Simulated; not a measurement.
Results of a calculation; reference values are marked as such.
Species: Xe33+. Configuration: [Ar] 3d3.

Code: a radial shooting solver on a logarithmic mesh with Libxc functionals. Model: scalar-relativistic Kohn-Sham, BP86, spin-polarised, spherical densities, point nucleus; open shells are filled with parallel spins first (spin-orbit coupling, left out, can overturn this in heavy ions).

Energy parts (eV):
| part | energy |
|---|---|
| total | -181440.909 |
| kinetic | 191836.118 |
| electron-nucleus | -403136.915 |
| Hartree | 33479.647 |
| exchange-correlation | -3619.759 |

Orbitals (lengths in bohr, moments of r in powers of bohr):
| orbital | occ. | eigenvalue (eV) | <1/r> | <r^2> |
|---|---|---|---|---|
| 1s up | 1 | -35998.52 | 58.12 | 0.0009635 |
| 1s down | 1 | -35998.41 | 58.12 | 0.0009635 |
| 2s up | 1 | -6938.261 | 13.42 | 0.01527 |
| 2s down | 1 | -6927.470 | 13.44 | 0.01524 |
| 2p up | 3 | -6397.687 | 12.80 | 0.01207 |
| 2p down | 3 | -6389.511 | 12.81 | 0.01204 |
| 3s up | 1 | -2461.347 | 5.196 | 0.09324 |
| 3s down | 1 | -2449.596 | 5.177 | 0.09364 |
| 3p up | 3 | -2289.389 | 4.977 | 0.09033 |
| 3p down | 3 | -2277.156 | 4.959 | 0.09080 |
| 3d up | 3 | -2066.850 | 4.756 | 0.07234 |
| 3d down | 0 | -2051.483 | 4.743 | 0.07288 |
| 4s up | 0 | -1228.534 | 2.636 | 0.3484 |
| 4s down | 0 | -1224.736 | 2.627 | 0.3502 |
| 4p up | 0 | -1160.188 | 2.539 | 0.3560 |
| 4p down | 0 | -1156.339 | 2.531 | 0.3581 |

The highest occupied level is 3d up at -2066.8 eV. Spin moment in Bohr magnetons: 3. For comparison, the ionisation energy in NIST's Atomic Spectra Database is 2113 eV (theoretical). In exact Kohn-Sham theory the highest level is minus the ionisation energy, but local and semilocal functionals leave it too shallow, through self-interaction and a potential that decays too fast; potentials with the right tail come closer.

The run behind this took 0.2 s on one thread (processor not recorded).
